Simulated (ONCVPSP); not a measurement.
**PBE ONCV dataset for Ti (Z = 22), fully relativistic all-electron reference.**

- Element: titanium (Ti)
- Generator: ONCVPSP 4.0.1
- Type: optimised norm-conserving Vanderbilt (ONCV)
- Functional: PBE
- Relativity: fully relativistic
- Frozen core: [Ne]
- Valence charge: 12
- Reference configuration: 3s2 3p6 3d3 4s1
- Partial waves: 3s+4s: rc 1.95 bohr, ncon 4, nbas 8, qcut 5.7 1/bohr, 2 projectors; 3p: rc 1.50 bohr, ncon 4, nbas 8, qcut 8.5 1/bohr, 2 projectors, debl 2.6 Ha; 3d: rc 2.15 bohr, ncon 4, nbas 9, qcut 6.5 1/bohr, 2 projectors, debl 1.7 Ha
- Local potential: polynomial inside 1.10 bohr (lpopt 5, dvloc0 0 Ha)
- Core correction: none

Open shells are filled in proportion to 2j + 1.

All-electron outer shells of the reference configuration (PBE, scalar-relativistic, ld1.x):

```
shell  level (eV)  outermost node (bohr)  outermost maximum (bohr)
   2p     -440.56                      –                      0.22
   3s      -59.32                   0.40                      0.87
   3p      -35.70                   0.37                      0.90
   4s       -3.73                   1.26                      3.07
   3d       -1.92                      –                      1.02
```

Question: Estimate the cutoffs (Ha) at which the residual kinetic energy of the hardest occupied pseudo-wave falls to 1 and 0.1 mHa per electron.

Answer: 21 Ha and 25 Ha.

Question: Does the potential have ghost states?

Answer: No bound ghost flagged; no localised positive-energy state flagged.

Question: Which valence shell sets the plane-wave cutoff?

Answer: 3p: 21 Ha for 1 mHa per electron, against 17 Ha for 3d.

Its largest configuration-test error is +47 meV (3s2 3p6 3d2 4s2). 2 of 4 tests not solved or not reliable.

The ONCVPSP run behind this took 4.3 s on one thread (processor not recorded).
